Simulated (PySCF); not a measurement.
Ranking problems on computed properties.

All species are isolated and taken at one optimised geometry, non-relativistic unless stated. Electronic properties by PySCF.

The conformers computed, where there is a choice (atom-mapped SMILES and torsion angles):
- `[CH:1]#[C:2][SiH2:3][N:4]([CH2:5][CH3:6])[SiH2:7][N:8]=[CH2:9]`: C2–Si3–N4–C5 38°, Si3–N4–C5–C6 78°, Si3–N4–Si7–N8 168°, N4–Si7–N8–C9 -124°
- `[N:1]#[C:2][SiH2:3][N:4]([SiH3:5])[SiH:6]([NH2:7])[NH2:8]`: C2–Si3–N4–Si5 -143°, Si3–N4–Si6–N7 114°, H–N7–Si6–N4 50°, H–N7–Si6–N4 -176°, H–N8–Si6–N4 -64°, H–N8–Si6–N4 73°
- `[O:1]=[c:2]1[cH:3][c:4]1[C@H:5]([F:6])[C:7]([F:8])[F:9]`: C3–C4–C5–F6 178°, C4–C5–C7–F8 -76°
- `[CH2:1][c:2]1[cH:3][cH:4][c:5]([O:6][CH:7]=[O:8])[o:9]1`: C4–C5–O6–C7 0°, C5–O6–C7–O8 0°
- `[CH3:1][PH:2][CH:3]1[CH2:4][CH2:5]1`: C1–P2–C3–C4 166°

The conformers of `C=C[Si@@H](O)N(C)C/C=N/C` and `CC[C@@H](C(F)F)[Si@@H](N)NC` aren't listed.

Question: Rank by HOMO energy, highest first (PBE0/pcSseg-1 at GFN2-xTB geometries).
A. `N#C[SiH2]N([SiH3])[SiH](N)N`
B. `C=C[Si@@H](O)N(C)C/C=N/C`
C. `C#C[SiH2]N(CC)[SiH2]N=C`
D. `FC(F)[C@@H]([Si@@H](N)NC)CC`

Answer: B (-6.18 eV), D (-6.56 eV), C (-6.82 eV), A (-7.73 eV).

Question: Rank by HOMO–LUMO gap, highest first (PBE0/pcSseg-1 at GFN2-xTB geometries).
A. `C=C[Si@@H](O)N(C)C/C=N/C`
B. `CC[C@@H](C(F)F)[Si@@H](N)NC`
C. `N#C[SiH2]N([SiH3])[SiH](N)N`
D. `C(#C)[SiH2]N(CC)[SiH2]N=C`

Answer: B (7.57 eV), C (7.02 eV), D (5.91 eV), A (5.69 eV).

Question: Rank by smallest rotational constant, highest first (GFN2-xTB).
A. `N#C[SiH2]N([SiH3])[SiH](N)N`
B. `O=c1cc1[C@H](F)[C](F)F` [radical]
C. `[CH2]c1ccc(OC=O)o1` [radical]
D. `C#C[SiH2]N(CC)[SiH2]N=C`
E. `CPC1CC1`

Answer: E (2.157 GHz), B (0.967 GHz), C (0.870 GHz), A (0.668 GHz), D (0.583 GHz).

Q: Give the two extremes of that set in cm⁻¹.

A: `C#C[SiH2]N(CC)[SiH2]N=C`: 0.0195 cm⁻¹; `CPC1CC1`: 0.0720 cm⁻¹.

Time and hardware: 7 timed runs behind this (inputs of 11 to 24 atoms) took 37 s to 2.4 min of wall time each (median 79 s), on one thread of Arm Neoverse N1 or Arm Neoverse V1 (where recorded). Some hosts were shared, so the times are rough.
